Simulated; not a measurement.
Input:

Input:
```yaml
crystal:
  periodic: [false, false, false]
  atoms:
    - {symbol: La, position_ang: [-0.00000000, -0.00000000, -0.23123364]}
    - {symbol: O, position_ang: [0.00000000, 0.00000000, 1.64753969]}
basis:
  gaussian:
    orbitals: def2-TZVPP
hamiltonian:
  xc: pbe
total_charge: 1
magnetization: {spin_polarized: false}
correlation: {method: rpa, electrons: outside_noble_gas}
```

**Question.** Which total energy does the run end on?

**Answer.** -106.28234 Eh (RPA@PBE/def2-TZVPP). The basis has 87 functions.
